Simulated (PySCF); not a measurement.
Q: Write Cartesian coordinates for InChI=1S/C3H4GeO/c1-2-4-3-5/h1,3H,4H2 as optimised with PBE0-D3(BJ)/def2-SVP.

A: 
```
atom  x, y, z in Å
C1     2.4843   -0.4424    0.1639
C2     1.3956    0.0649   -0.0291
Ge3   -0.3473    0.7748   -0.2884
C4    -1.6812   -0.6351    0.2136
O5    -2.8372   -0.5297   -0.0891
H6     3.4519   -0.8820    0.3312
H7    -0.5438    1.9928    0.6266
H8    -0.5546    1.1637   -1.7570
H9    -1.3097   -1.5239    0.7945
```

Any rigid rotation of these coordinates is as good. Atoms count from 1 in this order. The C–Ge distances run from 1.900 Å (C2–Ge3, drawn single) to 2.005 Å (Ge3–C4, drawn single), a spread of 0.105 Å. Ge3 (germanium bonded to 2 C and 2 H) is tetrahedral (angles from 108.3° to 110.6°).

Bonds between heavy atoms (Å): C1≡C2 1.217, C2–Ge3 1.900, Ge3–C4 2.005, C4=O5 1.200.

Theory: PBE0-D3(BJ)/def2-SVP geometry optimisation, gas phase in PySCF.

Point group: C1 (no symmetry element, even within 0.4 Å). PBE0-D3(BJ)/def2-SVP frequencies: not computed here. One conformer, not necessarily the lowest (C2–Ge3–C4–O5 -166°).

Run time: the PBE0-D3(BJ)/def2-SVP geometry optimisation behind this (9 atoms in its input) took 94 s of wall time on one thread of Arm Neoverse V1, with a peak memory of 0.43 GiB. The host was shared with other jobs.
